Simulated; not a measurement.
Consider the formal exchange of groups at the Se–Si bond: `C[Se][SiH2]S` + `COCC=N` → `C[Se]CC=N` + `CO[SiH2]S`.

Isolated molecules relaxed with PBE0-D4/def2-TZVP; ΔE leaves out vibrations. CBS: MP2 limit from def2 TZ/QZ plus the TZ coupled-cluster correction, frozen cores. This one scheme is used for every species. DFT in def2-TZVPP. B3LYP here is the variant with VWN-RPA as its local correlation; programs differ in this. For Se outer-core shells are correlated without core-valence functions, which leaves a few kJ/mol of doubt a bond. Scalar relativity is left out up to krypton. One conformer a species, not always the lowest.

`C[Se][SiH2]S`:

Cartesian coordinates in Å:
```
C 0.155 0.492 -1.716
Se -0.811 -1.003 -0.904
Si 0.137 -0.864 1.144
S -0.106 1.050 2.065
H 0.049 1.378 -1.093
H -0.304 0.665 -2.687
H 1.204 0.235 -1.844
H 1.612 -1.024 1.096
H -0.488 -1.955 1.931
H -1.448 1.025 2.006
```

`COCC=N`:

Z-matrix (Å, degrees):
```
C
O 1 1.406
H 1 1.099 2 111.2
H 1 1.090 2 107.2 3 -119.1
H 1 1.097 2 112.1 3 121.4
C 2 1.400 1 112.7 3 -60.3
C 6 1.506 2 112.8 1 -69.9
H 6 1.096 2 106.2 1 171.3
H 6 1.102 2 111.5 1 54.1
N 7 1.262 6 127.4 2 140.4
H 7 1.095 6 114.6 2 -40.8
H 10 1.023 7 110.6 6 -1.9
```

`C[Se]CC=N`:

```xyz
12

C    -0.050    0.835   -1.698
Se    1.432    0.433   -0.507
C     0.389    0.287    1.125
C    -0.433   -0.966    1.263
N    -0.416   -1.998    0.542
H    -0.512    1.779   -1.415
H     0.368    0.923   -2.700
H    -0.782    0.030   -1.680
H     1.104    0.344    1.952
H    -0.253    1.167    1.213
H    -1.123   -0.954    2.115
H     0.276   -1.879   -0.209
```

`CO[SiH2]S`:

Z-matrix (Å, degrees):
```
C
O 1 1.410
H 1 1.091 2 108.1
H 1 1.096 2 111.7 3 119.3
H 1 1.095 2 111.3 3 -119.1
Si 2 1.639 1 122.6 3 -170.3
S 6 2.120 2 109.8 1 171.1
H 6 1.488 2 108.6 1 49.0
H 6 1.485 2 111.9 1 -72.6
H 7 1.344 6 94.3 2 -69.2
```

(1) Is it downhill or uphill in electronic energy at CCSD(T)/CBS, and by how much? (Best estimate.)

(2) What do these levels give: PBE-D4, ωB97X-V, B2PLYP, PBE, r2SCAN, PBE0, B3LYP, MP2/def2-TZVPP, MP2/def2-QZVPP, SCS-MP2/def2-QZVPP, MP2/CBS(def2), CCSD/CBS(def2)? (Best estimate.)

Largest T1 diagnostic among the species: 0.012.

Answers

(1) The program gave: Downhill: ΔE = -16.6 kcal/mol.

(2) The calculation gave: PBE-D4 -13.3, ωB97X-V -15.4, B2PLYP -16.8, PBE -13.3, r2SCAN -15.2, PBE0 -13.8, B3LYP -15.7, MP2/def2-TZVPP -18.5, MP2/def2-QZVPP -18.4, SCS-MP2/def2-QZVPP -18.2, MP2/CBS(def2) -18.1, CCSD/CBS(def2) -16.7 kcal/mol.

In def2-TZVPP, CCSD(T) changes the Hartree–Fock value by −1.0 kcal/mol (the triples alone add +0.1 kcal/mol) and MP2 changes it by −2.5 kcal/mol.

Wall-clock times of runs on species here (10 to 12 atoms): PBE-D4/def2-TZVPP single point (4 runs), 2.4 to 3.3 s each on 2 to 4 threads; PBE0-D4/def2-TZVPP single point (4 runs), 2.4 to 4.3 s each on 2 to 4 threads; CCSD(T)/def2-QZVPP single point, 14 s on one NVIDIA H100 GPU, with 2 threads; MP2/def2-QZVPP single point (3 runs), 24 to 31 s each on 4 threads; PBE0-D4/def2-TZVP vibrational analysis, 42 s on one NVIDIA H100 GPU, with 2 threads; CCSD(T)/def2-TZVPP single point (4 runs), 2 s to 5.1 min each on 2 to 4 threads, plus one NVIDIA H100 GPU for one of the runs. They ran on various AMD EPYC and Arm Neoverse processors. The hosts and some GPUs were shared, and the program was a development build.
